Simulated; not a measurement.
Series: Lindqvist polyoxometalates. All species are isolated molecules in the gas phase. Each species was relaxed from one start; no search for lower structures was made at this level. Multiplicities of some members were assumed. In the def2 sets, heavy atoms carry core potentials.

The numbers are results of PBE-D3(BJ)/def2-SVP, not measurements.

```json
[
 {"species": "[W6O19]2-", "HOMO (eV)": "-1.07"},
 {"species": "[ReW5O19]-", "HOMO (eV)": "-4.90"},
 {"species": "[(CH3O)NbW5O18]2-", "HOMO (eV)": "___"},
 {"species": "[(CH3O)TaW5O18]2-", "HOMO (eV)": "-0.72"}
]
```

What belongs in the gaps?


- [(CH3O)NbW5O18]2-, HOMO (eV): -0.74
